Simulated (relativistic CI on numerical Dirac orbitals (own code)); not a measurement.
## Inner-shell lines of Mo28+

These numbers are calculated, not measured: Dirac-Coulomb-Breit CI, KLI orbitals optimised for each configuration, model QED (radiative potential, 1s self-energy scaled to tabulated hydrogen-like ionisation energies), valence Slater integrals scaled by 0.85 (own radial code, finite nucleus).

Configuration list (outside the closed core 1s2 2s2): 2p⁶3s²3p², 2p⁵3s²3p²3d, 2p⁵3s²3p²4s, 2p⁵3s²3p²4d, 2p⁵3s3p³4s, 2p⁶3s3p³. Levels of other configurations are missing.

The table holds the strongest lines. The upper levels have an inner-shell vacancy. Auger decay, open to those above the ionisation limit, is not computed, and radiative decays to configurations outside the model are missing too. Absolute energies can be off by a few tenths of a per cent, and at this charge the scaling can make term splittings too narrow, so close lines can change order. LS names give the leading component, which can be well under half, for lower levels too. Brackets number the levels in order of energy.

| λ (Å) | Upper | Lower | A (s⁻¹) | gA (s⁻¹) |
| --- | --- | --- | --- | --- |
| 4.96173 | 2p⁵3s²3p²3d ³D°3 [64] | 2p⁶3s²3p² ¹D2 [3] | 4.99e+13 | 3.50e+14 |
| 4.95936 | 2p⁵3s²3p²3d ³D°2 [62] | 2p⁶3s²3p² ³P1 [2] | 4.36e+13 | 2.18e+14 |
| 4.95751 | 2p⁵3s²3p²3d ³D°1 [32] | 2p⁶3s²3p² ³P0 [1] | 8.61e+13 | 2.58e+14 |
| 4.94934 | 2p⁵3s²3p²3d ¹F°3 [104] | 2p⁶3s²3p² ³P2 [4] | 5.81e+13 | 4.07e+14 |
| 4.94576 | 2p⁵3s²3p²3d ³P°1 [70] | 2p⁶3s²3p² ³P1 [2] | 9.54e+13 | 2.86e+14 |
| 4.94498 | 2p⁵3s²3p²3d ³D°3 [78] | 2p⁶3s²3p² ¹D2 [3] | 4.89e+13 | 3.42e+14 |
| 4.94261 | 2p⁵3s²3p²3d ³D°2 [80] | 2p⁶3s²3p² ¹D2 [3] | 6.08e+13 | 3.04e+14 |
| 4.94135 | 2p⁵3s²3p²3d ¹P°1 [115] | 2p⁶3s²3p² ¹S0 [5] | 1.46e+14 | 4.39e+14 |
| 4.9399 | 2p⁵3s²3p²3d ³D°2 [108] | 2p⁶3s²3p² ³P2 [4] | 5.04e+13 | 2.52e+14 |
| 4.93746 | 2p⁵3s²3p²3d ³P°1 [84] | 2p⁶3s²3p² ¹D2 [3] | 6.29e+13 | 1.89e+14 |
| 4.93553 | 2p⁵3s²3p²3d ³D°3 [112] | 2p⁶3s²3p² ³P2 [4] | 5.30e+13 | 3.71e+14 |
| 4.93459 | 2p⁵3s²3p²3d ³D°2 [80] | 2p⁶3s²3p² ³P1 [2] | 4.00e+13 | 2.00e+14 |
| 4.9328 | 2p⁵3s²3p²3d ³F°3 [87] | 2p⁶3s²3p² ¹D2 [3] | 4.48e+13 | 3.13e+14 |
| 4.93088 | 2p⁵3s²3p²3d ³P°1 [113] | 2p⁶3s²3p² ³P2 [4] | 1.24e+14 | 3.73e+14 |
| 4.92875 | 2p⁵3s²3p²3d ³P°2 [114] | 2p⁶3s²3p² ³P2 [4] | 7.67e+13 | 3.84e+14 |
| 4.77402 | 2p⁵3s²3p²3d ³D°3 [134] | 2p⁶3s²3p² ¹D2 [3] | 3.73e+13 | 2.61e+14 |
| 4.77103 | 2p⁵3s²3p²3d ³D°2 [132] | 2p⁶3s²3p² ³P1 [2] | 3.59e+13 | 1.79e+14 |
| 4.77 | 2p⁵3s²3p²3d ¹F°3 [159] | 2p⁶3s²3p² ³P2 [4] | 3.27e+13 | 2.29e+14 |
| 4.76704 | 2p⁵3s²3p²3d ⁵D°1 [133] | 2p⁶3s²3p² ³P1 [2] | 8.21e+13 | 2.46e+14 |
| 4.76641 | 2p⁵3s²3p²3d ³P°2 [136] | 2p⁶3s²3p² ¹D2 [3] | 6.96e+13 | 3.48e+14 |
| 4.76458 | 2p⁵3s²3p²3d ³P°2 [160] | 2p⁶3s²3p² ³P2 [4] | 5.84e+13 | 2.92e+14 |
| 4.76053 | 2p⁵3s²3p²3d ³D°1 [121] | 2p⁶3s²3p² ³P0 [1] | 8.48e+13 | 2.54e+14 |
| 4.75513 | 2p⁵3s²3p²3d ³F°3 [142] | 2p⁶3s²3p² ¹D2 [3] | 6.16e+13 | 4.32e+14 |
| 4.75124 | 2p⁵3s²3p²3d ³D°1 [144] | 2p⁶3s²3p² ¹D2 [3] | 7.23e+13 | 2.17e+14 |
| 4.74977 | 2p⁵3s²3p²3d ³P°1 [168] | 2p⁶3s²3p² ³P2 [4] | 5.66e+13 | 1.70e+14 |
| 4.74545 | 2p⁵3s²3p²3d ³D°1 [173] | 2p⁶3s²3p² ¹S0 [5] | 9.24e+13 | 2.77e+14 |
| 4.74509 | 2p⁵3s²3p²3d ³D°3 [169] | 2p⁶3s²3p² ³P2 [4] | 5.43e+13 | 3.80e+14 |
| 4.73352 | 2p⁵3s²3p²3d ³D°2 [172] | 2p⁶3s²3p² ³P2 [4] | 4.25e+13 | 2.12e+14 |
| 3.93722 | 2p⁵3s²3p²4d ³D°3 [334] | 2p⁶3s²3p² ³P2 [4] | 4.22e+13 | 2.95e+14 |
| 3.93705 | 2p⁵3s²3p²4d ³D°1 [212] | 2p⁶3s²3p² ³P0 [1] | 7.01e+13 | 2.10e+14 |
| 3.93572 | 2p⁵3s²3p²4d ³P°2 [337] | 2p⁶3s²3p² ³P2 [4] | 5.31e+13 | 2.65e+14 |
| 3.93541 | 2p⁵3s²3p²4d ¹D°2 [275] | 2p⁶3s²3p² ¹D2 [3] | 5.08e+13 | 2.54e+14 |
| 3.9353 | 2p⁵3s²3p²4d ¹P°1 [276] | 2p⁶3s²3p² ¹D2 [3] | 6.58e+13 | 1.97e+14 |
| 3.93485 | 2p⁵3s²3p²4d ¹F°3 [278] | 2p⁶3s²3p² ¹D2 [3] | 4.20e+13 | 2.94e+14 |
| 3.93428 | 2p⁵3s²3p²4d ¹P°1 [340] | 2p⁶3s²3p² ³P2 [4] | 6.28e+13 | 1.89e+14 |

Time and hardware: the run behind this took 3.2 s of wall time on one thread (processor not recorded).
